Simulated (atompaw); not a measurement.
## Plane-wave convergence, PAW (atompaw) potential for Mg

- Element: Mg
- Generator: atompaw 4.2.0.5
- Type: PAW
- Functional: PBE
- Relativity: non-relativistic
- Frozen core: [He]
- Valence charge: 10
- Reference configuration: 2s2 2p6 3s1.75 3p0.25
- Partial waves: 2s (bound); 3s (bound); 2p (bound); 3p (bound); 3d channel at 0.15 Ry
- Local potential: bessel scheme, radius 1.20 bohr
- Core correction: smooth core density matched at 0.75 bohr
- Augmentation charge: sinc compensation charge, radius 1.15 bohr; PAW radius 1.35 bohr; waves and projectors: bloechl

The pseudo-atom Hamiltonian at the reference potential is diagonalised in spherical Bessel functions j_l(qr) that vanish at 20 bohr, with q² up to the cutoff. All-electron valence levels (Ry): 2s -5.8869, 3s -0.3648, 2p -3.4689, 3p -0.1135.

How do the lowest levels (Ry) of each channel move with the cutoff, and are there ghosts?

| cutoff (Ry) | s #1 | s #2 | s #3 | p #1 | p #2 | p #3 | d #1 | d #2 | f #1 | f #2 | Σ f·Δε (mRy) |
| --- | --- | --- | --- | --- | --- | --- | --- | --- | --- | --- | --- |
| 8 | -4.6971 | -0.2699 | -0.0001 | -1.1938 | -0.0365 | 0.0604 | 0.0404 | 0.1248 | 0.0964 | 0.2190 | 16215.5 |
| 18 | -5.6536 | -0.3390 | -0.0088 | -2.6616 | -0.0784 | 0.0412 | 0.0404 | 0.1245 | 0.0964 | 0.2190 | 5364.1 |
| 35 | -5.8664 | -0.3619 | -0.0114 | -3.3392 | -0.1024 | 0.0343 | 0.0404 | 0.1245 | 0.0964 | 0.2190 | 827.2 |
| 50 | -5.8852 | -0.3646 | -0.0118 | -3.4393 | -0.1096 | 0.0325 | 0.0404 | 0.1245 | 0.0964 | 0.2190 | 182.2 |
| 80 | -5.8869 | -0.3648 | -0.0118 | -3.4676 | -0.1133 | 0.0317 | 0.0404 | 0.1245 | 0.0964 | 0.2190 | 7.6 |
| 120 | -5.8869 | -0.3648 | -0.0118 | -3.4688 | -0.1135 | 0.0316 | 0.0404 | 0.1245 | 0.0964 | 0.2190 | 0.1 |
| 400 | -5.8869 | -0.3648 | -0.0118 | -3.4689 | -0.1135 | 0.0316 | 0.0404 | 0.1245 | 0.0964 | 0.2190 | 0.0 |

Result: no extra level below or beside the all-electron valence levels (s, p, d, f tested); 10 mRy is reached at 80 Ry and 1 mRy at 100 Ry.

The atompaw run behind this took 1.2 s of wall time on one thread (processor not recorded).
